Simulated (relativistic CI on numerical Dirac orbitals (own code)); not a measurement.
Computed by Dirac-Coulomb-Breit CI, orbitals from a KLI potential per configuration, model QED (radiative potential, 1s self-energy scaled to tabulated hydrogen-like ionisation energies), unscaled Slater integrals (own radial code, finite nucleus).

The strongest absorption lines from the ground level of an ion, among the configurations computed and to levels below about 431 eV (vacuum wavelength in nm, gf): 2.9562 (3), 2.9777 (10), 2.9838 (4.3), 3.0092 (9.9), 3.0754 (0.73), 3.6617 (0.58), 3.6842 (0.75), 3.7240 (1.1).

**Question.** Which ion is it?
A. Pa49+
B. Rn44+
C. Cm52+
D. Cm54+

**Answer.** D. Cm54+ has 42 electrons and the ground level 4s2 4p6 4d6 3F_4; the strongest line goes to 4s2 4p6 4d5 4f 3F°_4. The pattern of lines fixes the number of electrons, and along that sequence the line energies rise steadily with the charge (about as its square where n changes within one kind of shell, about linearly where n is kept but much faster in heavy ions where fine structure, which grows about as Z⁴, sets the gap, and irregularly where shells cross), which fixes Z. Configurations outside the model, such as inner-shell arrays, can give stronger lines. At this charge energies of transitions that change n are usually good to better than 1 %, and those within a shell (Δn = 0) to a few per cent.

LS names give the leading component of a level, which can be under half, so a name can repeat, a term be missing and a line seem to break the LS rules.

Timing: the calculation behind this took 2.9 s on one thread (processor not recorded).
